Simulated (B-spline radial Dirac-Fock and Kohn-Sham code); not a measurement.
## What relativity does to the binding energies of Am⁶⁴⁺

System: the Am⁶⁴⁺ ion in the configuration [Ar] 3d10 4s2 4p1.

Both columns are ΔSCF binding energies of the configuration average from a radial atomic solver: non-relativistic Hartree-Fock with a point nucleus, and Dirac-Fock with a finite nucleus and the Coulomb interaction alone, averaged over the two j levels with weights 2j+1.

| shell | Hartree-Fock (eV) | Dirac-Fock (eV) | shift (eV) | shift (%) |
| --- | --- | --- | --- | --- |
| 1s | 112019.7 | 129926.2 | +17906.51 | +15.99 |
| 2s | 22930.3 | 27978.4 | +5048.06 | +22.01 |
| 2p | 22323.1 | 24123.7 | +1800.51 | +8.07 |
| 3s | 8580.5 | 9989.5 | +1408.96 | +16.42 |
| 3p | 8292.9 | 8878.5 | +585.64 | +7.06 |
| 3d | 7782.4 | 7820.2 | +37.75 | +0.49 |
| 4s | 4366.1 | 4890.4 | +524.33 | +12.01 |
| 4p | 4251.6 | 4486.9 | +235.26 | +5.53 |

Relativity binds 1s, 2s, 2p, 3s, 3p, 3d, 4s, 4p more strongly, among those listed most of all 2s in relative terms.

Values without a named source are computed, but for edge energies of neutral atoms, which are taken from tables.
